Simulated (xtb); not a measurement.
xtb input (GFN2-xTB):

```bash
xtb mol.xyz --gfn 2 --sp --chrg -1 --uhf 1
```
mol.xyz:
```
4

B      0.61577597     0.42487701     0.03058209
N     -0.49557235    -0.32902578    -0.02413851
H      1.77140185     0.01022503     0.04350638
H     -1.38127524     0.16857038    -0.02744730
```

End of the output:

```
         :::::::::::::::::::::::::::::::::::::::::::::::::::::
         ::                     SUMMARY                     ::
         :::::::::::::::::::::::::::::::::::::::::::::::::::::
         :: total energy              -5.211615216207 Eh    ::
         :: gradient norm              0.048782888662 Eh/a0 ::
         :: HOMO-LUMO gap              2.109167210940 eV    ::
         ::.................................................::
         :: SCC energy                -5.268153823998 Eh    ::
         :: -> isotropic ES            0.214650097762 Eh    ::
         :: -> anisotropic ES          0.004511324539 Eh    ::
         :: -> anisotropic XC          0.003236740006 Eh    ::
         :: -> dispersion             -0.001954756668 Eh    ::
         :: repulsion energy           0.056538607791 Eh    ::
         :: add. restraining           0.000000000000 Eh    ::
         :: total charge              -1.000000000000 e     ::
         :::::::::::::::::::::::::::::::::::::::::::::::::::::

           -------------------------------------------------
          |                Property Printout                |
           -------------------------------------------------

    * Orbital Energies and Occupations

         #    Occupation            Energy/Eh            Energy/eV
      -------------------------------------------------------------
         1        2.0000           -0.2628057              -7.1513
         2        2.0000           -0.1774282              -4.8281
         3        2.0000           -0.1360637              -3.7025
         4        2.0000           -0.0685551              -1.8655
         5        2.0000           -0.0582092              -1.5840
         6        1.0000            0.0946658               2.5760 (HOMO)
         7                          0.1721762               4.6852 (LUMO)
         8                          0.4076415              11.0925
         9                          0.6183743              16.8268
        10                          0.8578060              23.3421
      -------------------------------------------------------------
                  HL-Gap            0.0775105 Eh            2.1092 eV
             Fermi-level            0.0758246 Eh            2.0633 eV

     #   Z          covCN         q      C6AA      α(0)
     1   5 B        1.750     0.066    42.509    13.738
     2   7 N        1.701    -0.656    39.636     9.307
     3   1 H        0.910    -0.380    42.661    10.217
     4   1 H        0.860    -0.030     3.657     2.996

 Mol. C6AA /au·bohr⁶  :        445.632021
 Mol. C8AA /au·bohr⁸  :       9855.570753
 Mol. α(0) /au        :         36.258080
Note: The following floating-point exceptions are signalling: IEEE_DENORMAL
normal termination of xtb

Wiberg/Mayer (AO) data.
largest (>0.10) Wiberg bond orders for each atom

 ---------------------------------------------------------------------------
     #   Z sym  total        # sym  WBO       # sym  WBO       # sym  WBO
 ---------------------------------------------------------------------------
     1   5 B    2.691 --     2 N    1.835     3 H    0.839
     2   7 N    2.819 --     1 B    1.835     4 H    0.975
     3   1 H    0.855 --     1 B    0.839
     4   1 H    0.999 --     2 N    0.975
 ---------------------------------------------------------------------------

Topologies differ in total number of bonds
Writing topology from bond orders to xtbtopo.mol

molecular dipole:
                 x           y           z       tot (Debye)
 q only:       -0.501       0.444       0.004
   full:       -0.391       0.339       0.003       1.315
molecular quadrupole (traceless):
                xx          xy          yy          xz          yz          zz
 q only:       -4.834      -0.481       2.259      -0.198      -0.024       2.575
  q+dip:       -2.637      -1.357       0.744      -0.160      -0.075       1.893
   full:       -3.020      -1.597       0.219      -0.201      -0.134       2.800

           -------------------------------------------------
          | TOTAL ENERGY               -5.211615216207 Eh   |
          | GRADIENT NORM               0.048782888662 Eh/α |
          | HOMO-LUMO GAP               2.109167210940 eV   |
           -------------------------------------------------

------------------------------------------------------------------------
------------------------------------------------------------------------
 total:
 SCF:
```
